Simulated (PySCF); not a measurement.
These 3 structures share the formula C5H9FO. The calculation used PBE0-D3(BJ)/def2-SVP geometry optimisation, gas phase (PySCF 2.14.0). Energies are electronic, without zero-point or thermal terms, for one conformer each. No frequencies were run at this level. Point groups hold within 0.08 Å.

Question: Rank from lowest to highest electronic energy at this level (kcal/mol).
A. `[CH2:1]=[CH:2][CH2:3][O:4][C@@H:5]([CH3:6])[F:7]` with C1–C2–C3–O4 130°, C2–C3–O4–C5 171°, C3–O4–C5–C6 173°
B. pivaloyl fluoride (`CC(C)(C)C(=O)F`)
C. `[F:1][C@H:2]1[CH2:3][CH2:4][CH2:5][CH2:6][O:7]1` with F1–C2–C3–C4 69°, C2–C3–C4–C5 52°, C3–C4–C5–C6 -53°, C4–C5–C6–O7 55°

Answer: B (0.0), C (9.7), A (37.3).

As drawn, the lowest has a C=O bond and a quaternary carbon, which the highest lacks; the highest has a C=C bond outside aromatic rings, which the lowest lacks.

```csv
SMILES,E (Eh),E rel (kcal/mol),dipole (D),point group,"A, B, C (MHz)"
CC(C)(C)C(=O)F,-370.36609,0.0,2.87,Cs,"3304, 2390, 1994"
F[C@H]1CCCCO1,-370.35068,9.7,1.92,C1,"3794, 2808, 2103"
C=CCO[C@@H](C)F,-370.30663,37.3,1.34,C1,"7199, 1191, 1092"
```

Time and hardware: 3 timed runs behind this (PBE0-D3(BJ)/def2-SVP geometry optimisation; inputs of 16 atoms) took 60 to 75 s of wall time each, on one thread of Arm Neoverse V1 or Arm Neoverse V2 (where recorded). Some hosts were shared with other jobs.
